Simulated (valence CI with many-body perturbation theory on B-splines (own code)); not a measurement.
# E1 line list for Db²³⁺

Calculated by configuration interaction combined with many-body perturbation theory (CI+MBPT): four valence electrons over a frozen Dirac-Fock core [Xe] 4f14 5d10, a basis of 7 s, 7 p, 7 d, 7 f, 4 g, 2 h functions for each j, with the one-electron correlation potential Σ1 (screened to all orders), the two-electron term Σ2, the three-electron term Σ3, Breit, model QED; selected single and double excitations, second order for the rest, scaled by the run's own slope (own B-spline code, finite nucleus).

No measured levels were compared; by estimate terms of the open shell hold to a few per cent of their energy, and close levels can change places; configurations with another count of f electrons can be misplaced by thousands of cm⁻¹. The start configuration was taken from a lighter ion of the sequence.

Lines 1 to 50 of 534 in falling wavelength, among levels below 343810 cm⁻¹, chosen from the strongest by gf and those to the six lowest levels. Wavelengths and rates use the calculated energies, so an error of 2000 cm⁻¹ moves a line at 367.3 nm by 7.3 % and its rate by three times that or more. Electric multipoles are in the length gauge, E1 and E2 with the static RPA response of the core. Weak lines are less certain than strong ones. Lines between different terms over intervals too small for the method are left out, as are lines whose strength nearly cancels. Where a level lies close to another of its J and parity, the split of strength between their lines is uncertain. The highest levels of a list are the least certain.

Levels are named by their leading jj configuration (3d3/2^4 stands for four electrons in 3d with j = 3/2), which in mixed levels can hold well under half, so a name can repeat and another be missing. Letters in brackets count levels of one name in rising energy.

| λ vac (nm) | Upper | Lower | A (s⁻¹) | log gf | Branch % |
| --- | --- | --- | --- | --- | --- |
| 367.3 | (5f5/2^3 6s) J=5 | (5f5/2 5f7/2 6s^2) J=4 | 2.51e+03 | -4.25 | 16.2 |
| 288.6 | (5f5/2^3 6s) J=5 | (5f5/2 5f7/2 6s^2) J=5 | 2.52e+03 | -4.46 | 16.2 |
| 235.3 | (5f5/2^2 5f7/2^2) J=6 [b] | (5f7/2^3 6s) J=5 [b] | 1.70e+04 | -3.74 | 1.4 |
| 231.0 | (5f5/2 5f7/2^3) J=3 [b] | (5f7/2^3 6s) J=4 [b] | 5.26e+04 | -3.53 | 2.0 |
| 201.7 | (5f5/2^2 5f7/2^2) J=8 [a] | (5f7/2^3 6s) J=8 | 1.58e+04 | -3.78 | 5.9 |
| 190.5 | (5f5/2 5f7/2 6s 6p1/2) J=4 | (5f7/2 6s^2 6p1/2) J=3 | 3.81e+04 | -3.73 | 0.0 |
| 189.4 | (5f5/2^2 5f7/2^2) J=5 [c] | (5f5/2 5f7/2^2 6s) J=5 [e] | 3.08e+04 | -3.74 | 3.1 |
| 180.1 | (5f5/2^2 5f7/2^2) J=8 [b] | (5f7/2^3 6s) J=7 | 4.03e+04 | -3.48 | 7.0 |
| 178.3 | (5f5/2^2 5f7/2^2) J=4 [b] | (5f5/2 5f7/2^2 6s) J=4 [f] | 3.85e+04 | -3.78 | 3.2 |
| 169.4 | (5f5/2^2 5f7/2 6s) J=5 [d] | (5f7/2^2 6s^2) J=6 | 3.51e+04 | -3.78 | 7.6 |
| 168.0 | (5f5/2^2 5f7/2 6s) J=5 [a] | (5f5/2 5f7/2 6s^2) J=4 | 3.76e+04 | -3.76 | 88.8 |
| 167.8 | (5f5/2 5f7/2^2 6s) J=7 [a] | (5f7/2^2 6s^2) J=6 | 8.59e+04 | -3.26 | 73.0 |
| 164.2 | (5f5/2^3 5f7/2) J=8 | (5f5/2 5f7/2^2 6s) J=8 [a] | 4.68e+04 | -3.49 | 16.9 |
| 161.3 | (5f5/2^3 5f7/2) J=4 [b] | (5f5/2 5f7/2^2 6s) J=5 [c] | 4.66e+04 | -3.79 | 2.3 |
| 160.3 | (5f5/2^2 5f7/2 6s) J=6 [a] | (5f5/2 5f7/2 6s^2) J=5 | 5.65e+03 | -4.55 | 68.0 |
| 159.4 | (5f5/2^2 5f7/2^2) J=3 [a] | (5f5/2 5f7/2^2 6s) J=3 [c] | 6.15e+04 | -3.78 | 3.8 |
| 159.2 | (5f5/2^3 6s) J=4 | (5f5/2^2 6s^2) J=4 | 2.22e+04 | -4.12 | 99.4 |
| 157.3 | (5f5/2 5f7/2^3) J=3 [c] | (5f5/2 5f7/2^2 6s) J=2 [e] | 1.19e+05 | -3.51 | 2.8 |
| 155.6 | (5f5/2^2 6s 6p1/2) J=2 [a] | (5f5/2 6s^2 6p1/2) J=3 | 1.03e+05 | -3.73 | 0.0 |
| 154.5 | (5f5/2^2 5f7/2^2) J=4 [c] | (5f5/2 5f7/2^2 6s) J=5 [e] | 7.34e+04 | -3.63 | 2.5 |
| 153.9 | (5f5/2^2 5f7/2^2) J=4 [g] | (5f7/2^3 6s) J=3 [b] | 6.87e+04 | -3.66 | 0.6 |
| 150.1 | (5f5/2^2 5f7/2^2) J=4 [d] | (5f5/2 5f7/2^2 6s) J=5 [e] | 5.59e+04 | -3.77 | 1.5 |
| 149.5 | (5f5/2 5f7/2^2 6s) J=3 [b] | (5f7/2^2 6s^2) J=2 | 7.60e+04 | -3.75 | 16.3 |
| 149.3 | (5f5/2^2 6s 6p1/2) J=3 [a] | (5f5/2 6s^2 6p1/2) J=2 | 1.28e+05 | -3.52 | 0.0 |
| 145.6 | (5f5/2^2 5f7/2 6s) J=4 [a] | (5f5/2 5f7/2 6s^2) J=3 | 4.66e+04 | -3.88 | 39.0 |
| 145.3 | (5f5/2^2 5f7/2 6s) J=4 [a] | (5f5/2 5f7/2 6s^2) J=4 | 9.83e+03 | -4.55 | 8.2 |
| 143.8 | (5f5/2^2 5f7/2^2) J=5 [d] | (5f7/2^3 6s) J=6 | 5.41e+04 | -3.73 | 1.7 |
| 142.7 | (5f5/2^2 5f7/2^2) J=4 [c] | (5f5/2 5f7/2^2 6s) J=3 [d] | 9.98e+04 | -3.56 | 3.4 |
| 140.4 | (5f5/2^3 5f7/2) J=3 [a] | (5f5/2^2 5f7/2 6s) J=3 [d] | 2.25e+05 | -3.33 | 28.4 |
| 139.7 | (5f5/2^2 5f7/2^2) J=2 [d] | (5f5/2 5f7/2^2 6s) J=2 [d] | 1.39e+05 | -3.69 | 2.9 |
| 138.9 | (5f5/2^2 5f7/2^2) J=4 [d] | (5f5/2 5f7/2^2 6s) J=3 [d] | 1.21e+05 | -3.50 | 3.2 |
| 138.8 | (5f5/2^2 5f7/2^2) J=9 | (5f5/2 5f7/2^2 6s) J=8 [b] | 9.28e+04 | -3.29 | 37.6 |
| 137.5 | (5f5/2^2 5f7/2^2) J=8 [b] | (5f5/2 5f7/2^2 6s) J=8 [b] | 1.06e+05 | -3.29 | 18.3 |
| 136.5 | (5f5/2^3 6s) J=5 | (5f5/2^2 6s^2) J=4 | 1.04e+04 | -4.49 | 67.3 |
| 135.8 | (5f5/2^3 5f7/2) J=4 [c] | (5f5/2 5f7/2^2 6s) J=5 [c] | 9.68e+04 | -3.62 | 4.0 |
| 135.4 | (5f5/2^2 5f7/2 6s) J=5 [b] | (5f5/2 5f7/2 6s^2) J=4 | 3.84e+04 | -3.93 | 41.8 |
| 134.1 | (5f5/2 5f7/2^2 6s) J=6 [b] | (5f7/2^2 6s^2) J=6 | 7.05e+04 | -3.61 | 46.7 |
| 133.8 | (5f5/2^3 6s) J=1 | (5f5/2^2 6s^2) J=2 | 3.19e+05 | -3.59 | 99.4 |
| 133.8 | (5f5/2^2 5f7/2^2) J=4 [c] | (5f5/2 5f7/2^2 6s) J=4 [e] | 1.02e+05 | -3.61 | 3.5 |
| 133.4 | (5f5/2^2 5f7/2^2) J=4 [g] | (5f7/2^3 6s) J=4 [b] | 7.85e+04 | -3.72 | 0.7 |
| 130.7 | (5f5/2^2 5f7/2^2) J=2 [f] | (5f7/2^3 6s) J=2 [b] | 2.68e+05 | -3.46 | 2.7 |
| 130.5 | (5f5/2^2 5f7/2 6s) J=1 [b] | (5f5/2 5f7/2 6s^2) J=2 | 2.25e+05 | -3.76 | 69.3 |
| 128.1 | (5f5/2 5f7/2^3) J=8 [a] | (5f7/2^3 6s) J=7 | 4.50e+04 | -3.73 | 14.9 |
| 127.3 | (5f5/2^2 6s 6p1/2) J=3 [a] | (5f5/2 6s^2 6p1/2) J=3 | 3.50e+05 | -3.22 | 0.0 |
| 127.0 | (5f5/2^2 5f7/2^2) J=8 [a] | (5f5/2 5f7/2^2 6s) J=7 [b] | 4.57e+04 | -3.73 | 17.1 |
| 126.9 | (5f5/2^2 5f7/2^2) J=9 | (5f5/2 5f7/2^2 6s) J=9 | 1.07e+05 | -3.31 | 43.3 |
| 126.7 | (5f5/2^3 5f7/2) J=4 [a] | (5f5/2^2 5f7/2 6s) J=3 [b] | 8.25e+04 | -3.75 | 14.2 |
| 126.3 | (5f5/2^3 6s) J=2 [a] | (5f5/2^2 6s^2) J=2 | 2.41e+05 | -3.54 | 96.4 |
| 126.2 | (5f5/2^2 6s 6p1/2) J=2 [b] | (5f5/2 6s^2 6p1/2) J=2 | 6.36e+05 | -3.12 | 0.0 |
| 125.9 | (5f5/2^2 5f7/2^2) J=8 [b] | (5f5/2 5f7/2^2 6s) J=9 | 6.96e+04 | -3.55 | 12.0 |

The calculation behind this took 5.2 min of wall time on one thread of Intel Xeon at 2.3 GHz. The host was shared, so the time is rough.
